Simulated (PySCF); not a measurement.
ammonium with 1 NH3 (H₇N₂), SMILES N.[NH4+] (of its parts, which are bonded in the computed structure), charge +1, multiplicity 1.

Geometry optimised at PBE0-D3(BJ)/def2-TZVP. A frequency run showed that this geometry is not a minimum.

Calculation: ωB97X/def2-TZVPD in PySCF.

Symmetry labels are those of the subgroup C2 that the program uses (full group D3).

Computed valence orbital energies around the gap with their symmetry:
| orbital | symmetry | energy (eV) |
|---|---|---|
| HOMO−7 | A | -34.08 |
| HOMO−6 | B | -33.43 |
| HOMO−5 | A | -22.53 |
| HOMO−4 | A | -22.44 |
| HOMO−3 | B | -22.44 |
| HOMO−2 | B | -22.17 |
| HOMO−1 | A | -22.17 |
| HOMO | B | -16.90 |
| LUMO | A | -2.72 |
| LUMO+1 | B | -1.62 |
| LUMO+2 | A | -0.59 |
| LUMO+3 | B | -0.59 |
